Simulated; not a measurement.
Reactions of CH7FOSi2, SMILES `C[SiH](F)[SiH2]O`.

Gas-phase electronic energies from the program, PBE0-D4/def2-TZVP geometries. CCSD(T)/CBS adds triple-zeta CCSD(T) − MP2 to the extrapolated MP2 energy (def2 sets, frozen cores). This one scheme is used for every species. For Br outer-core shells are correlated without core-valence functions, which leaves a few kJ/mol of doubt a bond. Scalar relativity is left out up to krypton. One conformer a species, not always the lowest.

Question: Order these by ΔE at CCSD(T)/CBS, lowest first. (Best estimate.)
A. `C[SiH](F)[SiH2]O` + `N[SiH2]N` → `N[SiH2]N[SiH2]O` + `C[SiH2]F`
B. `C[SiH](F)[SiH2]O` + H₂O → `O[SiH2][SiH](O)F` + CH₄
C. `C[SiH](F)[SiH2]O` + `NBO` → `OBN[SiH2]O` + `C[SiH2]F`
D. `C[SiH](F)[SiH2]O` + HBr → `C[SiH](F)Br` + `O[SiH3]`
E. `C[SiH](F)[SiH2]O` + `O[SiH2]S` → `O[SiH2]O[SiH2]S` + `C[SiH2]F`
F. `C[SiH](F)[SiH2]O` + CH₄ → `C[SiH2][SiH](C)F` + H₂O
G. `C[SiH](F)[SiH2]O` + H–F → `C[SiH](F)[SiH2]F` + H₂O
H. `C[SiH](F)[SiH2]O` + HCl → `C[SiH](F)[SiH2]Cl` + H₂O

Answer: E (-36.1 kcal/mol), D (-29.7 kcal/mol), B (-26.0 kcal/mol), A (-23.2 kcal/mol), C (-18.2 kcal/mol), G (-10.0 kcal/mol), H (-4.4 kcal/mol), F (+19.7 kcal/mol).

Largest T1 diagnostic: 0.012, for `O[SiH2][SiH](O)F`.

Wall times of runs on species here (2 to 14 atoms): PBE0-D4/def2-TZVP relaxation (19 runs), 0.65 s to 1.7 min each; PBE0-D4/def2-TZVP vibrational analysis (18 runs), 0.8 s to 11 min each. They ran on 2 to 4 threads of various AMD EPYC, Arm Neoverse and Intel Xeon processors (where recorded). Some hosts were shared, and the program was a development build.
